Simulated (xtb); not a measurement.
C₆H₆, charge +1, doublet, benzene cation, geometry from GFN2-xTB, with the ring slightly puckered where the real cation is planar (a state made from the parent by changing its charge; the spin is typed, not shown lowest).

xtb was given this input:
```
$ xtb mol.xyz --gfn 1 --chrg 1 --uhf 1 --etemp 3000 --json

# file mol.xyz
12

C     -0.76596115     1.13457554     0.04321457
C     -1.36282008    -0.12550981    -0.05286156
C     -0.61165995    -1.29037458     0.00180888
C      0.76596115    -1.13457554    -0.04321457
C      1.36282008     0.12550981     0.05286156
C      0.61165995     1.29037458    -0.00180888
H     -1.38048513     2.00817218     0.23976822
H     -2.42662031    -0.20356231    -0.25702087
H     -1.07254586    -2.26329428    -0.06190391
H      1.38048513    -2.00817218    -0.23976822
H      2.42662031     0.20356231     0.25702087
H      1.07254586     2.26329428     0.06190391
```

Task: Give the total energy (a free energy at this electronic temperature) at the level GFN1-xTB in xtb.

Result: -15.3521 Eh

Task: Give the Mulliken charges (not CM5) in atom order at the level GFN1-xTB.

Result: C1 0.06, C2 0.06, C3 0.05, C4 0.06, C5 0.06, C6 0.05, H7 0.12, H8 0.12, H9 0.11, H10 0.12, H11 0.12, H12 0.11
